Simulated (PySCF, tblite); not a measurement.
Isomers of C5H11N2Si (doublet state), one GFN2-xTB conformer each. Single-point energies are computed at B3LYP/pcH-1 (PySCF, gas phase, no added dispersion term), electronic only. GFN2-xTB treats the open shell by occupation alone, and not every SCF solution was tested for stability.

Task: Rank them by B3LYP/pcH-1 energy, lowest first (kJ/mol).
A. `[CH3:1][CH2:2][SiH2:3][N:4]1[CH:5][NH:6][CH:7]=[CH:8]1` (doublet state) with C1–C2–Si3–N4 -175°, C2–Si3–N4–C5 -39°
B. `[H]/[C:1]=[CH:2]\[C@@H:3]1[CH2:4][NH:5][Si@@H:6]([CH3:7])[NH:8]1` (doublet state) with C1–C2–C3–C4 -127°, C2–C3–C4–N5 -85°, C3–C4–N5–Si6 -22°, C4–N5–Si6–C7 -112°, N5–Si6–N8–C3 19°
C. `[CH2:1]=[CH:2][C@H:3]1[CH2:4][NH:5][Si:6]([CH3:7])[NH:8]1` (doublet state) with C1–C2–C3–C4 118°, C2–C3–C4–N5 152°, C3–C4–N5–Si6 -33°, C4–N5–Si6–C7 139°, N5–Si6–N8–C3 0°
D. `[CH2:1]=[CH:2][C@@H:3]1[CH2:4][NH:5][Si@@H:6]([CH3:7])[N:8]1` (doublet state) with C1–C2–C3–C4 -104°, C2–C3–C4–N5 -147°, C3–C4–N5–Si6 25°, C4–N5–Si6–C7 -140°, N5–Si6–N8–C3 5°

Result: C (0.0), D (71.4), A (89.0), B (107.2).

Neighbours under 21 kJ/mol apart (C=C[C@@H]1CN[Si@@H](C)[N]1 and CC[SiH2]N1[CH]NC=C1; CC[SiH2]N1[CH]NC=C1 and [H]/[C]=C\[C@@H]1CN[Si@@H](C)N1) can change places with a better method, another conformer or zero-point energy. GFN2-xTB itself gives, in the same order: 35.6, 69.0, 0.0, 113.3. GFN2-xTB puts CC[SiH2]N1[CH]NC=C1 lowest instead; measured from each level's own lowest isomer, the values differ by up to 89.0 kJ/mol (CC[SiH2]N1[CH]NC=C1: 0.0 against 89.0).

Task: What happens when harmonic zero-point energies from GFN2-xTB frequencies are added?

Result: 
```json
{"SMILES": "C=C[C@H]1CN[Si](C)N1", "ZPE (kJ/mol)": "408.0", "electronic (kJ/mol)": "0.0", "with ZPE (kJ/mol)": "0.0"}
{"SMILES": "C=C[C@@H]1CN[Si@@H](C)[N]1", "ZPE (kJ/mol)": "395.0", "electronic (kJ/mol)": "71.4", "with ZPE (kJ/mol)": "58.5"}
{"SMILES": "CC[SiH2]N1[CH]NC=C1", "ZPE (kJ/mol)": "392.5", "electronic (kJ/mol)": "89.0", "with ZPE (kJ/mol)": "73.5"}
{"SMILES": "[H]/[C]=C\\[C@@H]1CN[Si@@H](C)N1", "ZPE (kJ/mol)": "395.9", "electronic (kJ/mol)": "107.2", "with ZPE (kJ/mol)": "95.1"}
```

The zero-point energies span 15.5 kJ/mol. The order is unchanged.

Wall time of the runs with 19 atoms in the input: PySCF (4 runs), 2 to 2.4 min each. They ran on one thread of Arm Neoverse V1 or Arm Neoverse V2. The hosts were shared, so the times are rough.
